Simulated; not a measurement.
Values are calculated unless marked as measured or tabulated.
The uranium ion U+, 91 electrons, occupied as [Rn] 5f3 7s2.

Level of theory: non-relativistic Kohn-Sham, PBE, spin-polarised, spherical densities, point nucleus; open shells are filled with parallel spins first (spin-orbit coupling, left out, can overturn this in heavy ions); relativity is left out, which matters for an element this heavy (a radial shooting solver on a logarithmic mesh with Libxc functionals).

Energy parts (hartree):
part                       energy
total                 -25668.2028
kinetic                25663.0445
electron-nucleus      -60862.0398
Hartree                 9965.6940
exchange-correlation    -434.9015

Orbitals (lengths in bohr, moments of r in powers of bohr; <r^-3> diverges for s and p1/2; r(max) is where P^2 peaks; r(90%) holds 90 % of the orbital's charge):
| orbital | occ. | eigenvalue (hartree) | <r^2> | <r^-3> | r(90%) | r(max) |
|---|---|---|---|---|---|---|
| 1s down | 1 | -3691.851 | 0.0003609 | - | 0.0292 | 0.01091 |
| 1s up | 1 | -3691.851 | 0.0003609 | - | 0.0292 | 0.01091 |
| 2s up | 1 | -640.3623 | 0.005542 | - | 0.105 | 0.05905 |
| 2s down | 1 | -640.3615 | 0.005542 | - | 0.105 | 0.05905 |
| 2p up | 3 | -619.5298 | 0.004069 | 28130 | 0.0935 | 0.04570 |
| 2p down | 3 | -619.5295 | 0.004069 | 28130 | 0.0935 | 0.04570 |
| 3s up | 1 | -161.4784 | 0.03341 | - | 0.249 | 0.1596 |
| 3s down | 1 | -161.4639 | 0.03341 | - | 0.249 | 0.1596 |
| 3p up | 3 | -151.2947 | 0.03048 | 6365 | 0.241 | 0.1495 |
| 3p down | 3 | -151.2814 | 0.03048 | 6366 | 0.241 | 0.1495 |
| 3d up | 5 | -132.2722 | 0.02306 | 1158 | 0.217 | 0.1166 |
| 3d down | 5 | -132.2626 | 0.02306 | 1158 | 0.217 | 0.1166 |
| 4s up | 1 | -40.86828 | 0.1503 | - | 0.520 | 0.3482 |
| 4s down | 1 | -40.86296 | 0.1503 | - | 0.520 | 0.3482 |
| 4p up | 3 | -36.17288 | 0.1509 | 1640 | 0.525 | 0.3449 |
| 4p down | 3 | -36.16716 | 0.1509 | 1640 | 0.525 | 0.3449 |
| 4d up | 5 | -27.42255 | 0.1500 | 273.5 | 0.533 | 0.3324 |
| 4d down | 5 | -27.41554 | 0.1500 | 273.5 | 0.533 | 0.3325 |
| 4f up | 7 | -15.31049 | 0.1419 | 70.11 | 0.538 | 0.2824 |
| 4f down | 7 | -15.29911 | 0.1418 | 70.11 | 0.538 | 0.2825 |
| 5s up | 1 | -9.14908 | 0.6395 | - | 1.07 | 0.7180 |
| 5s down | 1 | -9.09474 | 0.6374 | - | 1.06 | 0.7172 |
| 5p up | 3 | -7.34014 | 0.6991 | 386.8 | 1.12 | 0.7405 |
| 5p down | 3 | -7.28192 | 0.6966 | 389.2 | 1.12 | 0.7395 |
| 5d up | 5 | -4.18671 | 0.8784 | 53.41 | 1.28 | 0.7975 |
| 5d down | 5 | -4.12077 | 0.8753 | 53.81 | 1.28 | 0.7959 |
| 6s up | 1 | -1.62978 | 3.118 | - | 2.37 | 1.536 |
| 6s down | 1 | -1.57927 | 3.174 | - | 2.39 | 1.545 |
| 6p up | 3 | -1.11737 | 3.915 | 64.54 | 2.68 | 1.679 |
| 6p down | 3 | -1.07681 | 4.012 | 61.95 | 2.71 | 1.692 |
| 5f up | 3 | -0.68019 | 1.981 | 6.820 | 2.02 | 0.9962 |
| 5f down | 0 | -0.61337 | 2.058 | 6.726 | 2.07 | 0.9943 |
| 7s up | 1 | -0.32628 | 18.88 | - | 5.86 | 3.737 |
| 7s down | 1 | -0.32058 | 19.35 | - | 5.93 | 3.789 |

The highest occupied level is 7s down at -8.723 eV. The configuration is held as typed, so some empty levels lie below it. Spin moment in Bohr magnetons: 3. The spin density at the nucleus is 0.232 e/bohr^3 (1s 0.003, 2s -0.134, 3s -0.413, 4s 0.175, 5s -2.258, 6s 2.472, 7s 0.387). The density falls to 0.001 e/bohr^3 at r = 5.28 bohr. Summed over all electrons, <r^2> = 93.69 bohr^2, which gives a Langevin (diamagnetic) susceptibility term of -74.2 x 10^-6 cm^3/mol. The electron density at the nucleus is 5.621e+05 e/bohr^3. For comparison, the ionisation energy in NIST's Atomic Spectra Database is 11.6 eV (measured). In exact Kohn-Sham theory the highest level is minus the ionisation energy, but local and semilocal functionals leave it too shallow, through self-interaction and a potential that decays too fast; potentials with the right tail come closer.

The run behind this took 0.28 s of wall time on one thread (processor not recorded).
